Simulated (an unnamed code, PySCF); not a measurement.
Species: hydrogen fluoride with 1 H2O, sum formula H3OF, net charge 0, singlet state. SMILES: F.O
Geometry from a B3LYP-D3(BJ)/def2-TZVP (unnamed code) optimisation:
```
O
H 1 0.9637
H 1 0.9637 2 106.39
H 1 1.6905 2 113.90 3 -126.31
F 4 0.9446 3 154.89 1 171.74
```
Charge 0, spin multiplicity 1.

Quantity: atomisation energy (electronic, to ground-state atoms), in kcal/mol. Cores are frozen in the correlated levels unless marked. UHF or UKS for open shells. Spin-orbit coupling is left out. No relativistic terms. The coupled-cluster limit lacks core correlation, which all-electron functionals hold. CBS(X,Y): correlation extrapolated as X^-3; Hartree-Fock from the larger set. The bracket is a focal-point correction in the basis named.

| level | program | atomisation energy (kcal/mol) | minus last row | rough core time |
|---|---|---|---|---|
| HF/def2-QZVPP | unnamed code | 258.9 | -124.7 | - |
| PBE/def2-TZVPD | unnamed code | 383.6 | 0.0 | under 20 s |
| BP86/def2-TZVPD | PySCF | 391.0 | 7.4 | - |
| B3LYP/def2-TZVPD | unnamed code | 376.5 | -7.1 | under 20 s |
| PBE0-D4/def2-TZVP | unnamed code + dftd4 | 369.1 | -14.5 | under 20 s |
| PBE0/def2-QZVPP | unnamed code | 372.9 | -10.7 | under 20 s |
| TPSSh-D3(BJ)/def2-TZVPD | PySCF + dftd3 | 372.0 | -11.6 | - |
| LC-wPBE-D3(BJ)/def2-TZVPD | unnamed code + dftd3 | 374.0 | -9.6 | under 20 s |
| wB97M-V/def2-TZVPD | unnamed code | 378.3 | -5.3 | under 20 s |
| RPA@PBE/cc-pVQZ | unnamed code | 360.1 | -23.5 | under 20 s |
| MP2/aug-cc-pVDZ | unnamed code | 370.4 | -13.2 | - |
| RI-MP2/cc-pVTZ | unnamed code | 379.3 | -4.3 | under 20 s |
| RI-MP2/def2-TZVPPD | unnamed code | 383.4 | -0.2 | under 20 s |
| SCS-MP2/def2-SVPD | unnamed code | 370.8 | -12.8 | - |
| SCS-MP2/def2-QZVPPD | unnamed code | 386.0 | 2.4 | - |
| CCSD(T)/6-31G | unnamed code | 298.2 | -85.4 | under 20 s |
| CCSD(T)/6-31G* | unnamed code | 327.7 | -55.9 | under 20 s |
| CCSD(T)/cc-pVTZ | unnamed code | 371.5 | -12.1 | under 20 s |
| RI-MP2/CBS(def2-TZVPPD,def2-QZVPPD)+[CCSD(T)-MP2]/def2-SVPD | unnamed code | 385.3 | 1.7 | under 20 s |
| RI-MP2/CBS(def2-TZVPP,def2-QZVPP)+[CCSD(T)-MP2]/def2-QZVPP | unnamed code | 384.3 | 0.7 | 24 s |
| CCSD(T)/CBS(def2-TZVPPD,def2-QZVPPD) | unnamed code | 383.6 | 0.0 | - |

Core times are rough, on shared machines, summed over the molecules involved; a dash marks a level read off another run, or run on other hardware, by another program or under a memory cap.
